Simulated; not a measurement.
Values are calculated unless marked as measured or tabulated.
All-electron atom: Br II in [Ar] 3d10 4s2 4p4 (the NIST ground configuration).

Code: a radial shooting solver on a logarithmic mesh with Libxc functionals. Model: Dirac Kohn-Sham, B86b exchange with PBE correlation, spin-unpolarised, spherical densities, finite nucleus; open shells fill j = l - 1/2 first; Fermi nuclear charge, rms radius 4.1629 fm.

Energy parts (eV):
| part | energy |
|---|---|
| total | -70928.257 |
| kinetic | 72732.527 |
| electron-nucleus | -170934.946 |
| Hartree | 29786.467 |
| exchange-correlation | -2512.306 |

Orbitals (lengths in bohr, moments of r in powers of bohr):
orbital  occ.  eigenvalue (eV)       <r^4>  small-component weight
1s1/2       2        -13326.78  0.00001560                1.61e-02
2s1/2       2        -1743.708    0.003098                3.18e-03
2p1/2       2        -1571.320    0.002133                3.18e-03
2p3/2       4        -1523.800    0.002307                3.10e-03
3s1/2       2        -249.1539      0.1943                7.66e-04
3p1/2       2        -189.2100      0.2241                7.15e-04
3p3/2       4        -182.3727      0.2412                6.95e-04
3d3/2       4         -78.4566      0.3998                5.74e-04
3d5/2       6         -77.3705      0.4109                5.68e-04
4s1/2       2         -30.3523       14.72                1.18e-04
4p1/2       2         -17.8229       31.94                8.51e-05
4p3/2       2         -17.2538       34.44                8.22e-05

The highest occupied level is 4p3/2 at -17.254 eV. The density falls to 0.001 e/bohr^3 at r = 3.82 bohr. For comparison, the ionisation energy in NIST's Atomic Spectra Database is 21.591 eV (measured). In exact Kohn-Sham theory the highest level is minus the ionisation energy, but local and semilocal functionals leave it too shallow, through self-interaction and a potential that decays too fast; potentials with the right tail come closer. The electron density at the nucleus is 4.439e+04 e/bohr^3.

Beside tabulated values, note that spin-unpolarised runs miss the spin-polarisation part of the exchange energy of open shells.

The run behind this took 0.1 s of wall time on one thread (processor not recorded).
